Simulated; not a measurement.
Results of a calculation; reference values are marked as such.
Pr2+, configuration [Xe] 4f1 6s2 (not the ground configuration). Code: a radial shooting solver on a logarithmic mesh with Libxc functionals. Model: scalar-relativistic Kohn-Sham, BLYP, spin-polarised, spherical densities, point nucleus; open shells are filled with parallel spins first (spin-orbit coupling, left out, can overturn this in heavy ions).

Local quantities along the radius. ELF = 1/(1 + alpha^2) is the electron localisation function; alpha = (tau - tau_W)/tau_unif compares the Pauli kinetic energy density with that of the uniform gas (summed over spins); -r V(r) is the screened charge that the Kohn-Sham potential of spin up presents (atomic units); 4 pi r^2 rho is in e/bohr; r v_xc is r times the local exchange-correlation potential of spin up (hartree bohr). tau is taken from the large components.

r (bohr)    ELF    alpha  -r V(r)  4 pi r^2 rho   r v_xc
0.002091  0.999  0.02646    58.37         9.883  -0.1590
0.002434  0.999  0.02780    58.26         12.48  -0.1740
0.002834  0.999  0.02957    58.13         15.66  -0.1909
0.003273  0.999  0.03174    57.98         19.28  -0.2090
0.00381   0.999  0.03473    57.81         23.80  -0.2301
0.004436  0.999  0.03866    57.61         29.08  -0.2533
0.005123  0.998  0.04356    57.39         34.76  -0.2772
0.005964  0.997  0.05047    57.12         41.41  -0.3042
0.006943  0.996  0.05995    56.81         48.54  -0.3329
0.008018  0.995  0.07240    56.47         55.48  -0.3610
0.009334  0.992  0.09108    56.07         62.58  -0.3912
0.01087   0.986   0.1186    55.61         68.93  -0.4209
0.01265   0.975   0.1603    55.08         73.93  -0.4494
0.01461   0.953   0.2211    54.52         76.91  -0.4739
0.01701   0.906   0.3215    53.85         77.86  -0.4964
0.0198    0.813   0.4800    53.10         76.59  -0.5147
0.02287   0.668   0.7044    52.30         73.88  -0.5284
0.02662   0.492    1.017    51.37         70.58  -0.5402
0.03099   0.364    1.322    50.32         68.52  -0.5528
0.03579   0.323    1.447    49.22         69.28  -0.5726
0.04167   0.368    1.311    47.95         73.99  -0.6155
0.04851   0.489    1.022    46.58         82.40  -0.6852
0.05647   0.630   0.7658    45.08         92.34  -0.7638
0.06521   0.721   0.6224    43.53         99.92  -0.8286
0.07592   0.746   0.5831    41.75         102.5  -0.8768
0.08838   0.691   0.6694    39.85         97.88  -0.9000
0.1021    0.554   0.8975    37.93         88.74  -0.9016
0.1188    0.389    1.253    35.80         79.17  -0.8950
0.1383    0.334    1.412    33.57         75.38  -0.9119
0.1598    0.423    1.169    31.42         78.99  -0.9904
0.186     0.602   0.8125    29.13         86.23   -1.109
0.2165    0.730   0.6081    26.80         88.59   -1.190
0.2521    0.751   0.5756    24.48         79.70   -1.202
0.2911    0.640   0.7503    22.32         62.40   -1.147
0.3389    0.352    1.355    20.08         43.57   -1.049
0.3945    0.201    1.996    17.88         33.37  -0.9712
0.4556    0.332    1.418    15.95         33.39   -1.054
0.5304    0.637   0.7553    14.03         37.40   -1.233
0.6175    0.755   0.5699    12.15         37.48   -1.302
0.7131    0.712   0.6367    10.50         31.57   -1.275
0.8302    0.530   0.9421    8.968         22.45   -1.185
0.9665    0.325    1.442    7.657         15.07   -1.087
1.125     0.305    1.511    6.569         11.17   -1.042
1.299     0.482    1.038    5.734         9.445   -1.061
1.513     0.674   0.6957    4.987         7.795   -1.060
1.761     0.669   0.7041    4.346         5.665  -0.9970
2.034     0.463    1.078    3.848         3.679  -0.9055
2.368     0.222    1.873    3.449         2.211  -0.8204
2.756     0.182    2.122    3.157         1.446  -0.7622
3.183     0.359    1.337    2.961         1.067  -0.7292
3.706     0.743   0.5887    2.796        0.7446  -0.6808
4.314     0.943   0.2469    2.655        0.4341  -0.6080
5.022     0.988   0.1113    2.548        0.1961  -0.5326
5.8       0.997  0.05771    2.451       0.06983  -0.4467
6.753     0.999  0.03232    2.326       0.01675  -0.3252
7.861     1.000  0.02021    2.238      0.002732  -0.2383
9.079     1.000  0.01434    2.178     0.0003294  -0.1778

On this mesh the ELF has minima near r = 0.036, 0.14, 0.39, 1.1, 2.8 bohr, which separate the shells, and maxima near 0.076 (0.75), 0.25 (0.75), 0.62 (0.75), 1.5 (0.67).

Cost: the calculation behind this took 0.28 s (wall time) on one thread (processor not recorded).
